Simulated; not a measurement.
Results of a calculation; reference values are marked as such.
Isoelectronic series with 32 electrons, all held in the configuration [Ar] 3d10 4s2 4p2, which need not be the ground one along the series. Level of theory: scalar-relativistic Kohn-Sham, r2SCAN, spin-polarised, spherical densities, finite nucleus; open shells are filled with parallel spins first (spin-orbit coupling, left out, can overturn this in heavy ions); meta-GGA in the generalised Kohn-Sham scheme; Fermi nuclear charge, rms radius of each element as measured or else 0.836 A^(1/3) + 0.57 fm (a radial shooting solver on a logarithmic mesh with Libxc functionals). Total energies (hartree) and mean radii <r> (bohr) (* marks an orbital that is empty in some or all of the ions):

ion    E (hartree)  4p down*   4p up  4s down
Pb50+  -19029.8363    0.3514  0.3515   0.3412
Bi51+  -19577.0000    0.3454  0.3456   0.3352
Po52+  -20133.8292    0.3397  0.3398   0.3293
At53+  -20700.6413    0.3341  0.3343   0.3236
Rn54+  -21277.0208    0.3287  0.3288   0.3180
Fr55+  -21863.8717    0.3234  0.3236   0.3126
Ra56+  -22460.9431    0.3183  0.3185   0.3073
Ac57+  -23068.7029    0.3134  0.3136   0.3022

Cost: 8 timed runs behind this took 0.14 s of wall time each, on one thread (processor not recorded).
